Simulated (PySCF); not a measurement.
Predicted microwave data (PBE0-D3(BJ)/def2-SVP geometry optimisation, gas phase (PySCF)) for one isomer of C2H10OSi2:

| Item | Value |
| --- | --- |
| Rotational constants | A = 5638, B = 1570, C = 1309 MHz |
| Dipole components | \|μa\| = 0.23 D, \|μb\| = 1.04 D, \|μc\| = 0.71 D |
| Inertial defect | -25.37 u·Å² |
| κ | -0.88 |

Question: Which structure is it? (One computed conformer of each.)
A. `[CH3:1][C@H:2]([SiH3:3])[O:4][SiH3:5]` with C1–C2–O4–Si5 -75°
B. `[OH:1][CH2:2][CH:3]([SiH3:4])[SiH3:5]` with H–O1–C2–C3 63°, O1–C2–C3–Si4 43°
C. `[CH3:1][CH2:2][O:3][SiH2:4][SiH3:5]` with C1–C2–O3–Si4 179°, C2–O3–Si4–Si5 -179°
D. `[CH3:1][SiH2:2][O:3][CH2:4][SiH3:5]` with C1–Si2–O3–C4 -178°, Si2–O3–C4–Si5 179°

Answer: A. It is C[C@H]([SiH3])O[SiH3], an asymmetric top, point group C1. The candidates at the same level (rigid rotor, commonest isotopes):

```
               SMILES  A (MHz)  B (MHz)  C (MHz)  μa (D)  μb (D)  μc (D)  Δ (u·Å²)  point group                        rotor
C[C@H]([SiH3])O[SiH3]     5638     1570     1309    0.23    1.04    0.71    -25.37           C1               asymmetric top
      CCO[SiH2][SiH3]     7756     1183     1066    0.91    0.64    0.01    -18.23            –  near-prolate asymmetric top
      C[SiH2]OC[SiH3]     9308     1129     1045    0.70    0.53    0.03    -18.27            –  near-prolate asymmetric top
    OCC([SiH3])[SiH3]     3531     2145     1435    0.26    0.83    1.62    -26.63           C1               asymmetric top
```

`C[SiH2]OC[SiH3]` has A 65 % too high; `OCC([SiH3])[SiH3]` has A 37 % too low; `CCO[SiH2][SiH3]` has A 38 % too high. No structure here is proved a minimum.

Cost: 4 timed runs behind this (PBE0-D3(BJ)/def2-SVP geometry optimisation; inputs of 15 atoms) needed 37 to 96 s of wall time each, on one thread of Arm Neoverse V1 or Arm Neoverse V2. The hosts were shared with other jobs.
